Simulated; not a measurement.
Two isomers of CH5B2N: A = `NB1BC1`, B = `BC=NB`.

Calculated with an electronic-structure code (gas phase, PBE0-D4/def2-TZVP geometries, no zero-point term in ΔE). CCSD(T)/CBS adds triple-zeta CCSD(T) − MP2 to the extrapolated MP2 energy (def2 sets, frozen cores). Functionals use def2-TZVPP. B3LYP here is the variant with VWN-RPA as its local correlation; programs differ in this. Each species was taken in one conformer, which may not be the lowest.

(1) Which isomer does CCSD(T)/CBS put lower? Give the gap. (An estimate is asked.)

(2) Give E(B) − E(A) in kJ/mol with B3LYP, CCSD/def2-TZVPP, HF/def2-TZVPP, B3LYP-D4, r2SCAN-D4, CCSD(T)/def2-TZVPP, PBE0-D4. (An estimate is asked.)

(3) Does the order hold for the free energy at 298.15 K (harmonic terms from PBE0-D4)? (Estimate.)

Largest T1 diagnostic: 0.017.

## Answers

(1) Computed: A, by 15.1 kJ/mol.

(2) The program gave: B3LYP -6.9, CCSD/def2-TZVPP 4.8, HF/def2-TZVPP -32.8, B3LYP-D4 -6.8, r2SCAN-D4 20.0, CCSD(T)/def2-TZVPP 7.8, PBE0-D4 27.4. The order is the other way round with B3LYP, HF/def2-TZVPP, B3LYP-D4.

(3) The program gave: Too close to call: G(B) − G(A) = -1.1 kJ/mol, for one conformer each.

From BLYP to BHLYP (50 % exact exchange), in def2-TZVPP and without D4, E(B) − E(A) moves by +13.0 kJ/mol. In def2-TZVPP, CCSD(T) changes the Hartree–Fock value by +40.6 kJ/mol (the triples alone add +3.0 kJ/mol) and MP2 changes it by +55.2 kJ/mol.

Wall times of runs on species here (9 atoms): PBE0-D4/def2-TZVPP single point (2 runs), 2.4 to 2.7 s each; r2SCAN-D4/def2-TZVPP single point (2 runs), 4.2 to 4.5 s each; PBE0-D4/def2-TZVP relaxation (2 runs), 22 to 25 s each; PBE0-D4/def2-TZVP vibrational analysis (2 runs), 92 to 94 s each. They ran on 2 threads of Arm Neoverse V1. The hosts were shared with other jobs. The program was a development build.
